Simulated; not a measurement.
Reactions of C₃H₆FIn (`C=C[CH2][InH][F]`).

Program: an electronic-structure code. Geometries: PBE0-D4/def2-TZVP. ΔE: electronic, gas phase. CBS: MP2 limit from def2 TZ/QZ plus the TZ coupled-cluster correction, frozen cores. This one scheme is used for every species. DFT in def2-TZVPP. B3LYP here is the variant with VWN-RPA as its local correlation; programs differ in this. Elements past krypton have def2 core potentials. For In outer-core shells are correlated without core-valence functions, which leaves a few kJ/mol of doubt a bond. One conformer a species, not always the lowest.

```tsv
reaction	CCSD(T)/CBS(def2) (eV)
`C=C[CH2][InH][F]` + H₂ → `C=C[CH2][InH2]` + H–F	0.59
`C=C[CH2][InH][F]` + H₂O → `[OH][InH][F]` + `C=CC`	-0.37
`C=C[CH2][InH][F]` + HCl → `C=C[CH2][InH][Cl]` + H–F	?
`C=C[CH2][InH][F]` + `BN` → `BNCC=C` + `[F][InH2]`	0.60
`C=C[CH2][InH][F]` + `O[SiH3]` → `O[SiH2][InH][F]` + `C=CC`	-0.45
```

Task: Fill in the missing values. (Estimate.)

Result: the program gave: `C=C[CH2][InH][F]` + HCl → `C=C[CH2][InH][Cl]` + H–F: -0.61 eV.

Largest T1 diagnostic: 0.017, for `[OH][InH][F]`.

Wall-clock times of runs on species here: PBE0-D4/def2-TZVP vibrational analysis (13 runs), 0.15 s to 4 min each. They ran on 2 to 4 threads of various Arm Neoverse and Intel Xeon processors (where recorded). Some shared hosts; development build.
